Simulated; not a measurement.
All-electron atom: the californium ion Cf64+ in [Ar] 3d10 4s2 4p4.

All-electron calculation, Dirac Kohn-Sham, LB94 model potential, spin-unpolarised, spherical densities, finite nucleus; open shells fill j = l - 1/2 first; Fermi nuclear charge, rms radius 5.84 fm (estimated from 0.836 A^(1/3) + 0.57 fm). Program: a radial shooting solver on a logarithmic mesh with Libxc functionals.

Energy parts (hartree):
kinetic: 38475.7199
electron-nucleus: -72442.3279
Hartree: 4801.0905
(The LB94 potential has no energy functional, so no total or exchange-correlation energy is given.)

Orbitals (lengths in bohr, moments of r in powers of bohr; r(90%) holds 90 % of the orbital's charge):
| orbital | occ. | eigenvalue (hartree) | <r^4> | <r> | r(90%) |
|---|---|---|---|---|---|
| 1s1/2 | 2 | -5127.619 | 1.384e-07 | 0.01239 | 0.0231 |
| 2s1/2 | 2 | -1100.426 | 0.00001798 | 0.05101 | 0.0811 |
| 2p1/2 | 2 | -1070.920 | 0.00001000 | 0.04084 | 0.0697 |
| 2p3/2 | 4 | -875.4709 | 0.00002115 | 0.05188 | 0.0844 |
| 3s1/2 | 2 | -385.8629 | 0.0006008 | 0.1316 | 0.194 |
| 3p1/2 | 2 | -372.4088 | 0.0004975 | 0.1228 | 0.186 |
| 3p3/2 | 4 | -325.0721 | 0.0008314 | 0.1414 | 0.211 |
| 3d3/2 | 4 | -304.2938 | 0.0005055 | 0.1212 | 0.187 |
| 3d5/2 | 6 | -294.8955 | 0.0005825 | 0.1266 | 0.194 |
| 4s1/2 | 2 | -187.8943 | 0.008390 | 0.2621 | 0.372 |
| 4p1/2 | 2 | -181.9212 | 0.007946 | 0.2562 | 0.368 |
| 4p3/2 | 2 | -165.4722 | 0.01161 | 0.2831 | 0.404 |

The highest occupied level is 4p3/2 at -4502.7 eV. The density falls to 0.001 e/bohr^3 at r = 0.72 bohr. The electron density at the nucleus is 1.03e+07 e/bohr^3. Summed over all electrons, <r^2> = 0.8591 bohr^2, which gives a Langevin (diamagnetic) susceptibility term of -0.68 x 10^-6 cm^3/mol.

Time and hardware: the run behind this took 0.11 s (wall time) on one thread (processor not recorded).
